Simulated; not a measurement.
Reactions of CH₈AlBOSi, SMILES `BCO[SiH2][AlH2]`.

Computed with an electronic-structure code on PBE0-D4/def2-TZVP structures; ΔE is electronic, products minus reactants. CBS: MP2 limit from def2 TZ/QZ plus the TZ coupled-cluster correction, frozen cores. This one scheme is used for every species. DFT in def2-TZVPP. B3LYP here is the variant with VWN-RPA as its local correlation; programs differ in this. For Se outer-core shells are correlated without core-valence functions, which leaves a few kJ/mol of doubt a bond. Scalar relativity is left out up to krypton. One conformer a species, not always the lowest. Close contacts that the SMILES don't draw, and that count in the energies: O···B 1.68 Å in `BCO`.

| reaction | CCSD(T)/CBS(def2) (kcal/mol) |
| --- | --- |
| `BCO[SiH2][AlH2]` + `C[SiH2]BN` → `C[SiH2]B[NH][AlH2]` + `BCO[SiH3]` | ? |
| `BCO[SiH2][AlH2]` + `Cl[SiH2][SeH]` → `B[Se][SiH2]Cl` + `CO[SiH2][AlH2]` | -23.8 |
| `BCO[SiH2][AlH2]` + `SBS` → `[AlH2][S]BS` + `BCO[SiH3]` | -28.5 |
| `BCO[SiH2][AlH2]` + H₂O → `O[SiH2][AlH2]` + `BCO` | ? |
| `BCO[SiH2][AlH2]` + `CC[SiH2]C` → `BCC[SiH2]C` + `CO[SiH2][AlH2]` | -0.8 |
| `BCO[SiH2][AlH2]` + `CC[SiH2]F` → `CC[SiH](F)[AlH2]` + `BCO[SiH3]` | 0.3 |
| `BCO[SiH2][AlH2]` + CH₃NH₂ → `BNC` + `CO[SiH2][AlH2]` | -39.1 |

Question: Fill in the missing values. (Best estimate.)

Answer: the program gave: `BCO[SiH2][AlH2]` + `C[SiH2]BN` → `C[SiH2]B[NH][AlH2]` + `BCO[SiH3]`: -20.5 kcal/mol; `BCO[SiH2][AlH2]` + H₂O → `O[SiH2][AlH2]` + `BCO`: -0.1 kcal/mol.

Largest T1 diagnostic: 0.014, for `SBS`.

Wall times of runs on species here (3 to 16 atoms): PBE0-D4/def2-TZVPP single point (18 runs), 0.2 to 4.8 s each on 2 to 4 threads; PBE0-D4/def2-TZVP vibrational analysis (13 runs), 0.8 s to 3.5 min each on 2 to 4 threads, plus one NVIDIA H100 GPU for one of the runs. They ran on various AMD EPYC, Arm Neoverse and Intel Xeon processors (where recorded). Some hosts and some GPUs were shared, so the times are rough. The program was a development build.
